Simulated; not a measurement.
Reactions of `[F][AlH][SeH]`.

Calculated with an electronic-structure code (gas phase, PBE0-D4/def2-TZVP geometries, no zero-point term in ΔE). CCSD(T)/CBS adds triple-zeta CCSD(T) − MP2 to the extrapolated MP2 energy (def2 sets, frozen cores). This one scheme is used for every species. DFT in def2-TZVPP. def2 core potentials past Kr. For Br, Ga, Se, Sn outer-core shells are correlated without core-valence functions, which leaves a few kJ/mol of doubt a bond. Scalar relativity is left out up to krypton. One conformer a species, not always the lowest.

```csv
reaction,ωB97X-V (eV),CCSD(T)/CBS(def2) (eV)
`[F][AlH][SeH]` + `C[SeH]` → `C[Se][AlH][F]` + H₂Se,0.07,0.06
`[F][AlH][SeH]` + `C[O][Al]([O]C)[O]C` → `C[O][AlH][SeH]` + `C[O][Al]([F])[O]C`,0.05,0.03
`[F][AlH][SeH]` + `[SnH4]` → `[SeH][SnH3]` + `[F][AlH2]`,0.49,0.45
`[F][AlH][SeH]` + `FC(F)(F)Br` → `[F][AlH][Br]` + `FC(F)(F)[SeH]`,-0.56,-0.56
`[F][AlH][SeH]` + PH₃ → `P[SeH]` + `[F][AlH2]`,1.11,1.15
`[F][AlH][SeH]` + `C=CO[Si](Cl)(Cl)Cl` → `Cl[Si](Cl)(Cl)[SeH]` + `C=C[O][AlH][F]`,0.32,0.31
`[F][AlH][SeH]` + NH₃ → `[NH2][AlH][SeH]` + H–F,0.97,0.94
`[F][AlH][SeH]` + `[F][Ga]([F])[SH]` → `[F][Ga]([SH])[SeH]` + `[F][AlH][F]`,-0.90,-0.99
`[F][AlH][SeH]` + `C#C[SiH2]CC` → `CC[SiH2][SeH]` + `C#[C][AlH][F]`,0.34,0.35
`[F][AlH][SeH]` + `N[SiH2]N` → `N[SiH2][NH][AlH][F]` + H₂Se,0.17,0.20
```

Largest T1 diagnostic: 0.014, for `[F][Ga]([F])[SH]`.

Wall times of runs on species here: PBE0-D4/def2-TZVP vibrational analysis (24 runs), 1.2 s to 3.6 min each. They ran on 2 to 4 threads of various AMD EPYC, Arm Neoverse and Intel Xeon processors (where recorded), plus one NVIDIA H100 GPU for 2 of the runs. Some shared hosts and GPUs; development build.
